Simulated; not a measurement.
The numbers below are computed, except where a source is named.
Question: Isoelectronic series with 82 electrons, each ion in its NIST ground configuration. Level of theory: Dirac Kohn-Sham, PBE, spin-unpolarised, spherical densities, finite nucleus; open shells fill j = l - 1/2 first; Fermi nuclear charge, rms radius of each element as measured or else 0.836 A^(1/3) + 0.57 fm (a radial shooting solver on a logarithmic mesh with Libxc functionals). Total energies (hartree) and mean radii <r> (bohr):

ion,configuration,E (hartree),6s1/2,5d5/2,5d3/2,5p3/2
Pb,[Hg] 6p2,-20922.7091,2.336,1.331,1.281,1.005
At3+,[Hg] 6p2,-22917.6218,1.857,1.131,1.096,0.9199
Ra6+,[Hg] 6p2,-25031.0823,1.580,0.9975,0.9688,0.8469
Pa9+,[Hg] 6p2,-27268.6185,1.389,0.8984,0.8732,0.7845
Pu12+,[Hg] 6p2,-29634.0736,1.245,0.8205,0.7976,0.7307
Fm18+,[Hg] 5f2,-34780.6689,1.046,0.7086,0.6878,0.6459
Lr21+,[Hg] 5f2,-37576.6764,0.9652,0.6625,0.6426,0.6094

Estimate the row of Bk15+ ([Hg] 5f2).

Answer: E (hartree) -32135.9403; 6s1/2 1.141; 5d5/2 0.7625; 5d3/2 0.7406; 5p3/2 0.6870.

Time and hardware: 8 timed runs behind this took 0.17 to 0.19 s of wall time each (median 0.18 s), on one thread (processor not recorded).
